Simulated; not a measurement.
The gradient vanishes at this geometry of WF5(OH).

```xyz
8

W     -0.1339     0.2782    -0.0599
F     -0.9392     1.9206    -0.4188
F      1.2715     1.2171     0.7391
F      0.7222     0.4124    -1.7165
F     -1.0479     0.2637     1.5710
F     -1.5978    -0.5411    -0.8854
O      0.6596    -1.3468     0.2942
H      1.0656    -2.2039     0.4764
```
Charge 0, spin multiplicity 1.

Minimum or saddle, according to PBE/def2-TZVP with def2 ECPs, restricted?

Saddle of order 2, 145i, 145i cm⁻¹. Harmonic wavenumbers (cm⁻¹): 145i, 145i, 162, 168, 168, 260, 291, 298, 298, 326, 326, 628 (the lowest ones). The lowest imaginary mode moves mainly H8. Stepping along it and relaxing lowers the energy by 0.016 eV: the bonds are kept, in a shape that is octahedral, trans F/F, F/F, F/O (that point against this one: sorted bond angles differing by up to 39°), and the point group is then Cs (minimum). Spin–orbit coupling is left out, which matters for heavy atoms.
